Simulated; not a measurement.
Two structures of C$_{4}$H$_{13}$AlO, closed shell, reached by relaxing down either side of one saddle point (PBE0-D4/def2-TZVP). Energies are electronic, without zero-point energy. Computed with an electronic-structure code (basis: def2-TZVPP and def2-QZVPP); correlated methods freeze the cores. Extrapolation: Hartree–Fock as exp(−7.88 √X), correlation as X^−2.97. First:

| atom | x (Å) | y (Å) | z (Å) |
| --- | --- | --- | --- |
| Al1 | 0.0998 | 0.6526 | 0.0447 |
| C2 | 1.9020 | 1.2612 | 0.5859 |
| C3 | -0.5724 | 1.1251 | -1.7482 |
| C4 | -1.2441 | 0.4606 | 1.4849 |
| H5 | 1.3234 | -1.5346 | 0.3521 |
| O6 | 0.6201 | -1.2739 | -0.2509 |
| C7 | -0.3660 | -2.3036 | -0.3637 |
| H8 | 2.2763 | 0.7652 | 1.4901 |
| H9 | 2.6524 | 1.1238 | -0.2004 |
| H10 | 1.8921 | 2.3323 | 0.8180 |
| H11 | -1.4611 | 0.5541 | -2.0406 |
| H12 | 0.1815 | 0.9809 | -2.5293 |
| H13 | -0.8658 | 2.1806 | -1.7856 |
| H14 | -2.1548 | -0.0586 | 1.1652 |
| H15 | -1.5661 | 1.4475 | 1.8376 |
| H16 | -0.8588 | -0.0654 | 2.3664 |
| H17 | -1.0937 | -1.9529 | -1.0923 |
| H18 | -0.8627 | -2.4736 | 0.5929 |
| H19 | 0.0980 | -3.2214 | -0.7266 |

Second:

Al1  (-0.720, 0.151, -0.404)
C2  (2.191, 0.793, 0.519)
C3  (-0.494, 1.434, -1.848)
C4  (-1.539, 0.544, 1.326)
H5  (1.950, -0.146, 0.015)
O6  (-0.300, -1.457, -0.765)
C7  (-0.341, -2.641, -0.031)
H8  (3.049, 0.628, 1.170)
H9  (2.431, 1.554, -0.222)
H10  (1.355, 1.132, 1.135)
H11  (-1.436, 1.585, -2.387)
H12  (0.244, 1.092, -2.578)
H13  (-0.182, 2.415, -1.479)
H14  (-2.610, 0.313, 1.309)
H15  (-1.449, 1.601, 1.594)
H16  (-1.103, -0.045, 2.138)
H17  (-0.899, -3.408, -0.580)
H18  (-0.819, -2.518, 0.950)
H19  (0.672, -3.025, 0.137)
(Å)

(1) Which bonds change from the first to the second?

(2) Give the saddle point's structure and its height above each. (To be estimated.)

No T1 diagnostic of these runs exceeds 0.011.

Answers

(1) C₃H₉Al ([CH3][Al]([CH3])[CH3]) + CH₄O ([CH3][OH]) → C₃H₉AlO ([CH3][O][Al]([CH3])[CH3]) + CH₄; bonds formed: C2–H5; dative contacts that become bonds: Al1–O6; bonds broken: Al1–C2, H5–O6.

(2) Computed: 17.82 kcal/mol above the first and 34.79 kcal/mol above the second (CCSD(T) at an estimated basis limit (MP2 extrapolated from triple and quadruple zeta, plus CCSD(T) − MP2 in triple zeta)).
| atom | x (Å) | y (Å) | z (Å) |
| --- | --- | --- | --- |
| Al1 | -0.2397 | 0.4791 | -0.2199 |
| C2 | 1.7924 | 0.6175 | 0.4449 |
| C3 | -0.5037 | 1.5585 | -1.8244 |
| C4 | -1.4786 | 0.5034 | 1.2967 |
| H5 | 1.1905 | -0.6169 | -0.1023 |
| O6 | 0.3409 | -1.2656 | -0.6137 |
| C7 | -0.0372 | -2.4420 | 0.0714 |
| H8 | 2.2082 | 0.1446 | 1.3392 |
| H9 | 2.5959 | 0.7833 | -0.2764 |
| H10 | 1.4893 | 1.6213 | 0.7843 |
| H11 | -1.4537 | 1.3157 | -2.3124 |
| H12 | 0.2890 | 1.4030 | -2.5617 |
| H13 | -0.5328 | 2.6286 | -1.5946 |
| H14 | -2.4584 | 0.0987 | 1.0202 |
| H15 | -1.6544 | 1.5257 | 1.6479 |
| H16 | -1.1210 | -0.0737 | 2.1549 |
| H17 | -1.0757 | -2.6860 | -0.1633 |
| H18 | 0.0511 | -2.3237 | 1.1570 |
| H19 | 0.5981 | -3.2713 | -0.2477 |

The step is the kind of ligand exchange by which a precursor binds to a hydroxyl group, or is hydrolysed, in atomic layer deposition of oxides.

Labels in which every atom is bracketed show which atoms are joined, not bond orders.

For scale, one of the runs: CCSD(T)/def2-TZVPP, 379 basis functions, launched by `dft run in.yaml --threads 4 --pin off --events-out ev --progress --plain --max-ram 46080MiB --backend cuda --devices 0, --max-vram 37GiB`. Hardware: 4 CPU threads of an AMD EPYC 7R13 and a share of one NVIDIA H100, shared host. Wall time 9.5 s; peak host memory 0.9 GiB.
